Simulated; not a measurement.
Species: ICl, charge 0, singlet. ICl (SMILES ClI).
B3LYP-D3(BJ)/def2-TZVP minimum from the program:
```xyz
2

Cl     0.0000     0.0000    -1.7753
I      0.0000     0.0000     0.5694
```
Charge 0, spin multiplicity 1.

Property: atomisation energy (electronic, to ground-state atoms), in kJ/mol. UHF or UKS for unpaired electrons; spin-orbit terms are left out. Cores are frozen in correlated methods (noble-gas shells, and filled d and f shells in the p block). Past Kr the def2 sets carry scalar-relativistic core potentials. CBS(X,Y): correlation extrapolated as X^-3, Hartree-Fock from the larger set. A bracket is a step between two methods taken in the basis named. Spin-orbit terms, left out, reach several kcal/mol for Br and I, and more for heavier atoms.

CCSD(T)/CBS(def2-TZVPP,def2-QZVPP) + [CCSDT(Q) - CCSD(T)]/def2-TZVPP + [CCSDTQ - CCSDT(Q)]/def2-SVP gives 234.5 kJ/mol.

Question: How far off this value is PBE/def2-TZVPD, in which direction, and which of these levels come nearer: r2SCAN/def2-TZVPD, PBE0/def2-TZVPD, wB97M-V/def2-TZVPD, B2PLYP/def2-TZVPD, CCSD(T)/CBS(def2-TZVPP,def2-QZVPP)?

Answer: PBE gives 254.8 kJ/mol, 20.3 kJ/mol above it. Differences of the others: r2SCAN/def2-TZVPD -1.5; PBE0/def2-TZVPD -2.3; wB97M-V/def2-TZVPD -7.6; B2PLYP/def2-TZVPD -16.7; CCSD(T)/CBS(def2-TZVPP,def2-QZVPP) -0.7 kJ/mol. Nearer than PBE: r2SCAN/def2-TZVPD, PBE0/def2-TZVPD, wB97M-V/def2-TZVPD, B2PLYP/def2-TZVPD, CCSD(T)/CBS(def2-TZVPP,def2-QZVPP).
